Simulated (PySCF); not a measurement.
C4H5NO, SMILES C1=COCN=C1. Atoms are numbered in the order given.

```xyz
11

C     -0.1461    -1.4147     0.0000
C      1.0741    -0.8353     0.0000
O      1.2684     0.4837     0.0000
C      0.0956     1.3671     0.0000
N     -1.1985     0.7614     0.0000
C     -1.2929    -0.5148     0.0000
H     -0.2610    -2.4974     0.0000
H      2.0177    -1.3900     0.0000
H      0.2031     2.0101    -0.8920
H      0.2031     2.0101     0.8920
H     -2.3049    -0.9461     0.0000
```

Geometry optimised at B3LYP-D3(BJ)/def2-SVP. A frequency run showed that this geometry is not a minimum. Other conformers were not sampled.

All values below come from PySCF with CAM-B3LYP/def2-TZVP.

ESP charges are fitted to the potential on shells at 1.4 to 2.0 van der Waals radii. Atomic charges (e):

```
atom    IAO  meta-Löwdin  Mulliken  ESP fit
----  -----  -----------  --------  -------
C1        ?        -0.28     -0.23    -1.01
C2     0.13         0.15      0.05     0.59
O3    -0.36        -0.35     -0.26    -0.62
C4     0.04         0.09      0.05     0.93
N5    -0.32        -0.29     -0.21    -0.93
C6        ?         0.05     -0.06     0.86
H7        ?         0.13      0.13     0.28
H8        ?         0.13      0.15     0.06
H9        ?         0.12      0.12    -0.06
H10       ?         0.12      0.12    -0.06
H11    0.15         0.12      0.14    -0.03
```

Problem. What belongs in the gaps? (The exact figures need the calculation; the answer reports its results.)

Solution. 
- C1, IAO: -0.32
- C6, IAO: 0.04
- H7, IAO: 0.16
- H8, IAO: 0.16
- H9, IAO: 0.15
- H10, IAO: 0.15

Computed Mayer and Wiberg (Löwdin basis) orders of the bonds:
```
bond    Mayer  Wiberg
------  -----  ------
C1–C2    1.73    1.91
C2–O3    1.19    1.73
O3–C4    0.88    1.31
C4–N5    1.06    1.44
C1–C6    1.05    1.32
N5–C6    1.93    2.19
C1–H7    0.95    0.84
C2–H8    0.97    0.86
C4–H9    0.96    0.89
C4–H10   0.96    0.89
C6–H11   0.97    0.85
```
